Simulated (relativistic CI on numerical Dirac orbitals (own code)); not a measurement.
Method of calculation: Dirac-Coulomb-Breit CI, KLI orbitals optimised for each configuration, model QED (radiative potential, 1s self-energy scaled to tabulated hydrogen-like ionisation energies), unscaled Slater integrals (own radial code, finite nucleus).

Configurations in the expansion: 1s2, 1s 2s, 1s 2p, 1s 3s, 1s 3p, 1s 3d, 1s 4s, 1s 4p, 1s 4d, 1s 4f, 1s 5s, 1s 5p, 1s 5d, 1s 5f, 1s 5g, 1s 6s, 1s 6p, 1s 6d, 2s2. Levels of other configurations are missing.

At this charge energies of transitions that change n are usually good to better than 1 %, and those within a shell (Δn = 0) to a few per cent.

Outline of the computed level scheme of No CI. Lowest level of each configuration: 1s2 1S_0 at 0 eV; 1s 2s 3S_1 at 122580 eV; 1s 2p 3P°_1 at 122714 eV; 1s 3s 3S_1 at 147645 eV; 1s 3p 3P°_1 at 147675 eV; 1s 3d 3D_2 at 149875 eV; 1s 4s 3S_1 at 156057 eV; 1s 4p 3P°_1 at 156068 eV; 1s 4d 3D_2 at 156981 eV.

Some strong electric-dipole decays among the lowest 27 levels: 1s 2p 1P°_1 → 1s2 1S_0 (7.3e+16 s⁻¹); 1s 2p 3P°_1 → 1s2 1S_0 (4.6e+16 s⁻¹); 1s 3p 1P°_1 → 1s2 1S_0 (2.2e+16 s⁻¹); 1s 3p 3P°_1 → 1s2 1S_0 (9.6e+15 s⁻¹); 1s 4p 1P°_1 → 1s2 1S_0 (9.0e+15 s⁻¹); 1s 3d 3D_2 → 1s 2p 3P°_1 (7.0e+15 s⁻¹); 1s 3d 3D_3 → 1s 2p 3P°_2 (6.6e+15 s⁻¹); 1s 3d 1D_2 → 1s 2p 1P°_1 (5.9e+15 s⁻¹).

LS names give the leading component of a level, which can be under half, so a name can repeat, a term be missing and a line seem to break the LS rules.

A run of the calculation behind this took 1.5 s of wall time on one thread (processor not recorded).
